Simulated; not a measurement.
All-electron atom: Zn8+ in [Ne] 3s2 3p5 3d4 4d1 (not the ground configuration).

Method: Dirac Kohn-Sham, PBE, spin-unpolarised, spherical densities, point nucleus; open shells are shared between the two j in proportion to 2j + 1; computed with a radial shooting solver on a logarithmic mesh with Libxc functionals.

Energy parts (eV):
part                       energy
total                  -48049.049
kinetic                 48968.652
electron-nucleus      -111314.658
Hartree                 16045.769
exchange-correlation    -1748.812

Orbitals (lengths in bohr, moments of r in powers of bohr; <r^-3> diverges for s and p1/2):
| orbital | occ. | eigenvalue (eV) | <r^-3> | small-component weight |
|---|---|---|---|---|
| 1s1/2 | 2 | -9744.268 | - | 1.17e-02 |
| 2s1/2 | 2 | -1379.269 | - | 2.24e-03 |
| 2p1/2 | 2 | -1241.380 | - | 2.23e-03 |
| 2p3/2 | 4 | -1217.464 | 770.9 | 2.19e-03 |
| 3s1/2 | 2 | -324.6161 | - | 5.83e-04 |
| 3p1/2 | 1.66667 | -279.6759 | - | 5.46e-04 |
| 3p3/2 | 3.33333 | -275.8864 | 123.2 | 5.38e-04 |
| 3d3/2 | 1.6 | -201.2096 | 15.90 | 4.56e-04 |
| 3d5/2 | 2.4 | -200.5938 | 15.56 | 4.54e-04 |
| 4d3/2 | 0.4 | -85.9524 | 3.466 | 1.35e-04 |
| 4d5/2 | 0.6 | -85.8167 | 3.397 | 1.34e-04 |

The highest occupied level is 4d5/2 at -85.817 eV. Summed over all electrons, <r^2> = 8.896 bohr^2, which gives a Langevin (diamagnetic) susceptibility term of -7.05 x 10^-6 cm^3/mol. The density falls to 0.001 e/bohr^3 at r = 2.85 bohr.

The run behind this took 0.1 s (wall time) on one thread (processor not recorded).
